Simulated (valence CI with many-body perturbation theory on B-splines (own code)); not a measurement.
**Energy levels of Db⁹⁹⁺**

Calculated by configuration interaction combined with many-body perturbation theory (CI+MBPT): four valence electrons over a frozen Dirac-Fock core [He], a basis of 11 s, 11 p, 9 d, 7 f, 5 g, 2 h, 1 i functions for each j, with the one-electron correlation potential Σ1, the two-electron term Σ2, the three-electron term Σ3, Breit, model QED; selected CI, second order for the rest (own B-spline code, finite nucleus).

The last digits are not significant, and no measured levels were compared; by estimate large intervals hold to a few tenths of a per cent, small ones and those within an open d or f shell to about a per cent. Among the levels kept, up to 270 cm⁻¹ of a level comes from second order outside the variational space, and about a tenth of that is noise between levels of different J, which matters for small intervals.

Levels 1 to 45 of 68, with energies above the lowest level, (2s^2 2p1/2^2) J=0. "Leading %" is the weight of the configuration and term that name the level; weights of strongly mixed levels are sums over their largest components and can fall short. In the jj column 3d3/2^4 stands for four electrons in 3d with j = 3/2. Lifetimes count E1, E2, E3, M1 and M2 decay at the calculated energies, and are blank where another channel may lead or the interval is too uncertain; long ones can be off by a factor of two.

| No. | Configuration | Term | J | E (eV) | Leading % | Second component | Lifetime | Leading jj |
| --- | --- | --- | --- | --- | --- | --- | --- | --- |
| 1 | 2s²2p² | ³P | 0 | 0 | 67 | 33 % 2s²2p² ¹S |  | 2s^2 2p1/2^2 (100 %) |
| 2 | 2s²2p² | ³P | 1 | 7859 | 100 |  | 386 fs | 2s^2 2p1/2 2p3/2 (100 %) |
| 3 | 2s²2p² | ¹D | 2 | 7871 | 66 | 34 % 2s²2p² ³P | 14.6 ps | 2s^2 2p1/2 2p3/2 (100 %) |
| 4 | 2s2p³ | ³P° | 2 | 8400 | 50 | 23 % 2s2p³ ⁵S° | 11.4 ps | 2s 2p1/2^2 2p3/2 (100 %) |
| 5 | 2s2p³ | ¹P° | 1 | 8549 | 33 | 29 % 2s2p³ ³D° | 1.78 fs | 2s 2p1/2^2 2p3/2 (100 %) |
| 6 | 2s²2p² | ³P | 2 | 15822 | 66 | 34 % 2s²2p² ¹D | 119 fs | 2s^2 2p3/2^2 (99 %) |
| 7 | 2s²2p² | ¹S | 0 | 15930 | 67 | 33 % 2s²2p² ³P | 115 fs | 2s^2 2p3/2^2 (99 %) |
| 8 | 2s2p³ | ⁵S° | 2 | 16233 | 51 | 45 % 2s2p³ ³D° | 7.07 fs | 2s 2p1/2 2p3/2^2 (100 %) |
| 9 | 2s2p³ | ³D° | 3 | 16274 | 100 |  | 7.51 fs | 2s 2p1/2 2p3/2^2 (100 %) |
| 10 | 2s2p³ | ³P° | 0 | 16409 | 100 |  | 2.32 fs | 2s 2p1/2 2p3/2^2 (100 %) |
| 11 | 2s2p³ | ¹D° | 2 | 16444 | 74 | 21 % 2s2p³ ³D° | 1.19 fs | 2s 2p1/2 2p3/2^2 (100 %) |
| 12 | 2s2p³ | ³S° | 1 | 16444 | 54 | 43 % 2s2p³ ³D° | 1.18 fs | 2s 2p1/2 2p3/2^2 (100 %) |
| 13 | 2s2p³ | ³P° | 1 | 16452 | 65 | 33 % 2s2p³ ¹P° | 2.20 fs | 2s 2p1/2 2p3/2^2 (100 %) |
| 14 | 2p⁴ | ³P | 2 | 17017 | 66 | 33 % 2p⁴ ¹D | 1.21 fs | 2p1/2^2 2p3/2^2 (99 %) |
| 15 | 2p⁴ | ¹S | 0 | 17126 | 66 | 34 % 2p⁴ ³P | 1.17 fs | 2p1/2^2 2p3/2^2 (99 %) |
| 16 | 2s2p³ | ³P° | 2 | 24304 | 50 | 21 % 2s2p³ ⁵S° | 2.37 fs | 2s 2p3/2^3 (100 %) |
| 17 | 2s2p³ | ¹P° | 1 | 24452 | 34 | 27 % 2s2p³ ³D° | 990 as | 2s 2p3/2^3 (100 %) |
| 18 | 2p⁴ | ³P | 1 | 24938 | 100 |  | 788 as | 2p1/2 2p3/2^3 (100 %) |
| 19 | 2p⁴ | ¹D | 2 | 24950 | 67 | 33 % 2p⁴ ³P | 798 as | 2p1/2 2p3/2^3 (100 %) |
| 20 | 2s²2p3s | ³P° | 0 | 25252 | 100 |  | 643 as | 2s^2 2p1/2 3s (100 %) |
| 21 | 2s²2p3s | ³P° | 1 | 25254 | 67 | 33 % 2s²2p3s ¹P° | 560 as | 2s^2 2p1/2 3s (100 %) |
| 22 | 2s²2p3p | ³D | 1 | 25398 | 74 | 22 % 2s²2p3p ¹P | 39.1 fs | 2s^2 2p1/2 3p1/2 (100 %) |
| 23 | 2s²2p3p | ³P | 0 | 25500 | 66 | 33 % 2s²2p3p ¹S | 20.8 fs | 2s^2 2p1/2 3p1/2 (99 %) |
| 24 | 2s2p²3s | ⁵P | 1 | 25764 | 38 | 33 % 2s2p²3s ³S | 642 as | 2s 2p1/2^2 3s (100 %) |
| 25 | 2s2p²3s | ³P | 0 | 25839 | 66 | 32 % 2s2p²3s ¹S | 674 as | 2s 2p1/2^2 3s (99 %) |
| 26 | 2s2p²3p | ³P° | 1 | 25929 | 33 | 19 % 2s2p²3p ⁵D° | 364 as | 2s 2p1/2^2 3p1/2 (100 %) |
| 27 | 2s2p²3p | ³P° | 0 | 25935 | 55 | 38 % 2s2p²3p ⁵D° | 32.4 fs | 2s 2p1/2^2 3p1/2 (100 %) |
| 28 | 2s²2p3p | ³D | 2 | 27764 | 50 | 33 % 2s²2p3p ¹D | 10.6 fs | 2s^2 2p1/2 3p3/2 (100 %) |
| 29 | 2s²2p3p | ³P | 1 | 27766 | 50 | 30 % 2s²2p3p ³S | 11.8 fs | 2s^2 2p1/2 3p3/2 (100 %) |
| 30 | 2s²2p3d | ³F° | 2 | 27864 | 75 | 20 % 2s²2p3d ¹D° | 864 as | 2s^2 2p1/2 3d3/2 (100 %) |
| 31 | 2s²2p3d | ³D° | 1 | 27892 | 50 | 33 % 2s²2p3d ¹P° | 94.2 as | 2s^2 2p1/2 3d3/2 (100 %) |
| 32 | 2s2p²3p | ³P° | 2 | 28276 | 38 | 17 % 2s2p²3p ⁵P° | 4.74 fs | 2s 2p1/2^2 3p3/2 (98 %) |
| 33 | 2s2p²3p | ³D° | 1 | 28291 | 29 | 22 % 2s2p²3p ¹P° | 677 as | 2s 2p1/2^2 3p3/2 (100 %) |
| 34 | 2s2p²3d | ³D | 1 | 28381 | 49 | 32 % 2s2p²3d ⁵F | 904 as | 2s 2p1/2^2 3d3/2 (100 %) |
| 35 | 2s2p²3d | ³D | 2 | 28383 | 30 | 16 % 2s2p²3d ³F | 794 as | 2s 2p1/2^2 3d3/2 (100 %) |
| 36 | 2s²2p3d | ³F° | 3 | 28387 | 45 | 33 % 2s²2p3d ¹F° | 154 as | 2s^2 2p1/2 3d5/2 (100 %) |
| 37 | 2s²2p3d | ³P° | 2 | 28388 | 47 | 35 % 2s²2p3d ³D° | 155 as | 2s^2 2p1/2 3d5/2 (98 %) |
| 38 | 2s2p²3d | ³D | 3 | 28889 | 40 | 15 % 2s2p²3d ⁵D | 154 as | 2s 2p1/2^2 3d5/2 (100 %) |
| 39 | 2s2p²3d | ³D | 2 | 28912 | 27 | 23 % 2s2p²3d ³F | 152 as | 2s 2p1/2^2 3d5/2 (100 %) |
| 40 | 2p⁴ | ³P | 0 | 32981 | 66 | 34 % 2p⁴ ¹S | 592 as | 2p3/2^4 (100 %) |
| 41 | 2s²2p3s | ³P° | 2 | 33253 | 99 |  | 904 as | 2s^2 2p3/2 3s (99 %) |
| 42 | 2s²2p3s | ¹P° | 1 | 33269 | 66 | 33 % 2s²2p3s ³P° | 465 as | 2s^2 2p3/2 3s (99 %) |
| 43 | 2s²2p3p | ³D | 2 | 33438 | 48 | 33 % 2s²2p3p ¹D | 17.2 fs | 2s^2 2p3/2 3p1/2 (98 %) |
| 44 | 2s²2p3p | ³P | 1 | 33439 | 49 | 28 % 2s²2p3p ³S | 15.8 fs | 2s^2 2p3/2 3p1/2 (97 %) |
| 45 | 2s2p²3s | ⁵P | 2 | 33608 | 83 | 8 % 2s2p²3s ³P | 1.07 fs | 2s 2p1/2 2p3/2 3s (99 %) |

The ionisation energy to 2s²2p ²P°1/2 of the next ion comes out as 43778 eV (NIST: 43800 ± 500 eV (theoretical)). All 68 levels together are meant to be complete up to 34357 eV.

Run time: the run behind this took 2.7 min (wall time) on one thread of Arm Neoverse V2. The host was shared with other jobs, which can slow a run.
